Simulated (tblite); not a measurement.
`C=N[Si@@H](F)C[SiH2]N`. Structure optimised with GFN2-xTB, isolated species.

```
atom  x, y, z in Å
C1     3.4678    0.3441    0.2861
N2     2.2738    0.6812    0.1754
Si3    0.7823    0.1769    0.8659
F4     0.0919    1.5977    1.2143
C5    -0.1989   -0.6781   -0.4978
Si6   -2.0737   -0.7525   -0.1336
N7    -2.8223    0.7547    0.2275
H8     4.2153    0.8148   -0.3484
H9     3.8438   -0.4029    0.9917
H10    0.7767   -0.5164    2.1482
H11   -0.0357   -0.1435   -1.4342
H12    0.1854   -1.6847   -0.6535
H13   -2.2917   -1.5918    1.0470
H14   -2.7656   -1.2592   -1.3219
H15   -2.9859    1.4003   -0.5289
H16   -2.4709    1.2684    1.0208
```

Task: Which two atoms are farthest apart?

Result: H8···H14, 7.35 Å; the next longest distance is 7.23 Å.

Task: How far are the heavy atoms from their best plane (unweighted least squares)?

Result: 0.281 Å rms; C1 0.05, N2 0.32, Si3 0.54, F4 0.07, C5 0.15, Si6 0.20, N7 0.30 Å (magnitudes).

Task: Where is the centre of mass (commonest isotopes), and what is the radius of gyration?

Result: Mass 136.029 u; centre at (-0.032, 0.207, 0.350) Å; Rg = √(Σ m r²/M) = 2.220 Å. As Ia + Ib + Ic = 2 Σ m r², the three principal moments sum to 1341.4 u·Å².

Task: What is the repulsion energy of the bare nuclei, Σ ZA·ZB/RAB?

Result: 451.58 Eh over 120 pairs, with full nuclear charges and distances in bohr; the largest single term is 41.22 Eh (Si3 with F4).

Task: How far apart are these pairs, which share no bond: C1···Si3, C1···H11, Si3···Si6, N7···H10, H8···H13, H12···H16, H14···H16?

Result: C1···Si3 2.752 Å (2 bonds apart); C1···H11 3.933 Å (4 bonds apart); Si3···Si6 3.165 Å (2 bonds apart); N7···H10 4.273 Å (4 bonds apart); H8···H13 7.077 Å (6 bonds apart); H12···H16 4.310 Å (4 bonds apart); H14···H16 3.459 Å (3 bonds apart).

Task: What are the angles N2–C1–H9, C5–Si3–H10, Si3–C5–Si6, Si3–C5–H11, H15–N7–H16, Si6–N7–H16?

Result: From the scalar product of the two bond vectors; for N2–C1–H9 it is -0.7789 Å² over 1.2456 × 1.0942 Å², cos θ = -0.5715. N2–C1–H9 124.9°; C5–Si3–H10 114.8°; Si3–C5–Si6 113.0°; Si3–C5–H11 108.7°; H15–N7–H16 108.7°; Si6–N7–H16 117.4°.

Task: Write the matrix of distances between heavy atoms (Å, lower triangle).

Result: 
```
C1    0.000
N2    1.246  0.000
Si3   2.752  1.719  0.000
F4    3.719  2.585  1.618  0.000
C5    3.886  2.901  1.885  2.863  0.000
Si6   5.665  4.588  3.165  3.468  1.911  0.000
N7    6.304  5.097  3.706  3.190  3.076  1.721  0.000
```

Its GFN2-xTB frequencies are all real (lowest 30 cm⁻¹). One conformer, not necessarily the lowest.

All values are computed, not measured.

Wall times with 16 atoms in the input: GFN2-xTB harmonic vibrations run, 0.99 s; GFN2-xTB geometry optimisation, 1.4 s. They ran on one thread of Arm Neoverse N1. Each time covers all that its run computed. The hosts were shared, so the times are rough.
